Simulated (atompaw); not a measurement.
## PBEsol PAW (atompaw) dataset for gold (Au), scalar-relativistic all-electron reference.

gold, PAW, made with atompaw 4.2.0.5 (PBEsol, scalar-relativistic). Core [Kr] 4d10 4f14, reference 5s2 5p6 5d10 6s1 6p0. Waves: 5s (bound): rc 1.10 bohr; 6s (bound): rc 1.75 bohr; 5p (bound): rc 1.80 bohr; 6p (bound, empty): rc 2.15 bohr; 5d (bound): rc 2.15 bohr; 5d channel at 0.45 Ry: rc 2.15 bohr. Local part: vpsmatchnc scheme with l = 3 at -0.5 Ry, radius 1.85 bohr. Core correction: smooth core density matched at 1.55 bohr. Augmentation charge: sinc compensation charge, radius 1.90 bohr; PAW radius 2.15 bohr; waves and projectors: custom polynom2 7 10 vanderbiltortho.

All-electron outer shells of the reference configuration (PBEsol, scalar-relativistic, ld1.x):

```json
{"shell": "4d", "level (eV)": "-325.75", "outermost node (bohr)": "0.20", "outermost maximum (bohr)": "0.41"}
{"shell": "5s", "level (eV)": "-108.44", "outermost node (bohr)": "0.48", "outermost maximum (bohr)": "0.84"}
{"shell": "4f", "level (eV)": "-81.19", "outermost node (bohr)": "–", "outermost maximum (bohr)": "0.37"}
{"shell": "5p", "level (eV)": "-59.80", "outermost node (bohr)": "0.52", "outermost maximum (bohr)": "0.96"}
{"shell": "5d", "level (eV)": "-6.90", "outermost node (bohr)": "0.56", "outermost maximum (bohr)": "1.21"}
{"shell": "6s", "level (eV)": "-5.80", "outermost node (bohr)": "1.11", "outermost maximum (bohr)": "2.32"}
{"shell": "6p", "level (eV)": "-0.70", "outermost node (bohr)": "1.32", "outermost maximum (bohr)": "3.55"}
```

Calculated quality:

```json
{"Cutoffs needed": "35 Ry and 90 Ry (the cutoffs (Ry, on a coarse ladder) from which the occupation-weighted sum of valence levels, in a spherical-Bessel basis at the reference potential, stays within 10 and 1 mRy of its value at 400 Ry)", "Ghost test": "no extra level below or beside the all-electron valence levels (s, p, d, f tested) (spherical-Bessel basis up to 400 Ry, 20 bohr box)", "Lowest eigenvalue of the overlap operator": "0.63 (s channel)", "Overlap eigenvalues printed by atompaw (projector basis)": "0.0326, 0.43, 1.16, 35.2, 703, 4.63e+03", "Share of each valence orbital outside the PAW sphere": "5s 0 %, 6s 72 %, 5p 1 %, 6p 95 %, 5d 19 %"}
```

Generation and tests took about 7.3 s on one core of a shared server CPU.
